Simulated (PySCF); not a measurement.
Point-charge models of `COC(=O)C(F)(F)F` against its computed dipole.

Coordinates (PBE0-D3(BJ)/def2-SVP, Å) and charges (e) from the PBE0/pcSseg-1 density (PySCF):

| atom | x | y | z | Mulliken | IAO | Hirshfeld | ESP-fitted |
| --- | --- | --- | --- | --- | --- | --- | --- |
| C1 | -1.830 | 0.145 | 0.548 | -0.0468 | -0.2115 | -0.0240 | -0.1590 |
| O2 | -0.470 | 0.528 | 0.387 | -0.4496 | -0.3145 | -0.0945 | -0.3560 |
| C3 | 0.353 | -0.415 | -0.037 | +0.3629 | +0.4763 | +0.1854 | +0.6877 |
| O4 | 0.066 | -1.544 | -0.303 | -0.3720 | -0.4195 | -0.2369 | -0.4995 |
| C5 | 1.782 | 0.151 | -0.135 | +0.8585 | +0.7768 | +0.2509 | +0.4235 |
| F6 | 1.812 | 1.216 | -0.931 | -0.2578 | -0.2680 | -0.0884 | -0.1708 |
| F7 | 2.209 | 0.518 | 1.071 | -0.2593 | -0.2686 | -0.0888 | -0.1699 |
| F8 | 2.604 | -0.764 | -0.616 | -0.2432 | -0.2568 | -0.0771 | -0.1629 |
| H9 | -1.917 | -0.654 | 1.298 | +0.1318 | +0.1572 | +0.0551 | +0.1322 |
| H10 | -2.362 | 1.042 | 0.882 | +0.1430 | +0.1709 | +0.0634 | +0.1416 |
| H11 | -2.244 | -0.216 | -0.404 | +0.1324 | +0.1577 | +0.0548 | +0.1331 |

Question: What dipole does each set of charges give (1 e·Å = 4.803 D), and what does the density give?

Answer: The full density gives (-2.66, 0.99, 0.77) D, 2.94 D in size; dipole vectors point from the negative to the positive end.

```
    scheme     μx    μy    μz  size (D)  share of the full size (%)  angle to the full dipole (°)
  Mulliken  -3.03  0.39  0.67      3.13                         106                            13
       IAO  -3.59  0.69  0.85      3.76                         128                            10
 Hirshfeld  -1.68  0.95  0.58      2.02                          69                             9
ESP-fitted  -2.76  0.96  0.79      3.02                         103                             1
```

Question: Which set comes closest?

Answer: Length of the difference vector: ESP-fitted 0.10 D, Mulliken 0.71 D, IAO 0.98 D, Hirshfeld 0.99 D. Closest: ESP-fitted. The schemes that divide the density aren't constrained to reproduce the dipole.

Question: What is left for the Hirshfeld atoms' own dipoles?

Answer: The Hirshfeld atoms' densities add up to the full density, so μ = Σ q r + Σ (atomic dipoles). The atomic dipoles sum to (-2.66, 0.99, 0.77) − (-1.68, 0.95, 0.58) = (-0.98, 0.04, 0.19) D, 0.99 D in size.

Question: With the origin at the mean of the coordinates, (0.000, 0.001, 0.160) Å, which are the largest single terms, by size, of the Mulliken dipole along the direction of the full one?

Answer: C5 -6.75, F8 +3.29, F7 +1.97, F6 +1.88, H10 +1.84 D; all 11 atoms together +3.05 D. The single terms depend on the origin, their sum doesn't.

Question: Give the size of the full dipole in other units.

Answer: 2.94 D = 1.157 au = 0.612 e·Å = 9.81 × 10⁻³⁰ C·m.

The structure is a single PBE0-D3(BJ)/def2-SVP conformer in the gas phase; no vibrational or solvent corrections.

The run behind these numbers computed NMR shieldings as well. The run took 14 s on an Arm Neoverse V2 with one thread (shared host).

Shape of the structure used: `[CH3:1][O:2][C:3](=[O:4])[C:5]([F:6])([F:7])[F:8]`: C1–O2–C3–O4 0°, O2–C3–C5–F6 -57°.
